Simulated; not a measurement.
Reactions of C$_{3}$H$_{7}$AlCl$_{2}$, SMILES `C[CH](C)[Al]([Cl])[Cl]`.

Isolated molecules relaxed with PBE0-D4/def2-TZVP; ΔE leaves out vibrations. CCSD(T)/CBS is the MP2 limit (def2-TZVPP, def2-QZVPP) plus CCSD(T) − MP2 in def2-TZVPP, frozen cores. This one scheme is used for every species, atoms too. For atomizations the MP2-based limit and the directly extrapolated one differ by several kJ/mol either way, and by 10 to 25 for some Ge, Se and Sn compounds, so smaller differences from it don't rank the levels. Functionals use def2-TZVPP. Open shells (•) are unrestricted, without spin–orbit coupling. Spin–orbit coupling would lower the free atoms: a little for Al, C, Cl. For Ge, Se outer-core shells are correlated without core-valence functions, so the limit isn't a true one: a few kJ/mol of doubt a bond, and 10 to 20 or more in all where bonds break to atoms. Scalar relativity is left out up to krypton. One conformer a species, not always the lowest.

```
                                                                                   reaction  CCSD(T)/CBS(def2) (kcal/mol)
                                       `C[CH](C)[Al]([Cl])[Cl]` → Al• + 3 C• + 2 Cl• + 7 H•                             ?
                    `C[CH](C)[Al]([Cl])[Cl]` + `C[SeH]` → `C[Se]C` + `C[CH2][Al]([Cl])[Cl]`                          -2.6
                            `C[CH](C)[Al]([Cl])[Cl]` + H₂Se → `[Cl][Al]([Cl])[SeH]` + `CCC`                         -32.3
                              `C[CH](C)[Al]([Cl])[Cl]` + H₂S → `[SH][Al]([Cl])[Cl]` + `CCC`                         -30.2
                               `C[CH](C)[Al]([Cl])[Cl]` + H₂ → `C[CH2][Al]([Cl])[Cl]` + CH₄                         -18.4
`C[CH](C)[Al]([Cl])[Cl]` + `CC(C)[O][Ge][F]` → `CC(C)[O][Al]([Cl])[CH](C)C` + `[F][Ge][Cl]`                             ?
```

Task: Fill in the missing values. (Best estimate.)

Result: The calculation gave: `C[CH](C)[Al]([Cl])[Cl]` → Al• + 3 C• + 2 Cl• + 7 H•: +1170.6 kcal/mol; `C[CH](C)[Al]([Cl])[Cl]` + `CC(C)[O][Ge][F]` → `CC(C)[O][Al]([Cl])[CH](C)C` + `[F][Ge][Cl]`: +1.8 kcal/mol.

Largest T1 diagnostic: 0.018, for Al•.

Wall-clock times of runs on species here (2 to 23 atoms): PBE0-D4/def2-TZVPP single point (14 runs), 0.05 to 6.5 s each on 2 to 6 threads, plus one NVIDIA H100 GPU for 2 of the runs; PBE0-D4/def2-TZVP relaxation (14 runs), 0.15 s to 1.7 min each on 2 to 6 threads, plus one NVIDIA H100 GPU for 2 of the runs; MP2/def2-QZVPP single point (10 runs), 4.8 to 48 s each on 2 to 6 threads, plus one NVIDIA H100 GPU for 2 of the runs; PBE0-D4/def2-TZVP vibrational analysis (12 runs), 0.15 s to 6 min each on 2 to 4 threads. They ran on various AMD EPYC, Arm Neoverse and Intel Xeon processors (where recorded). Some hosts and some GPUs were shared, so the times are rough. The program was a development build.
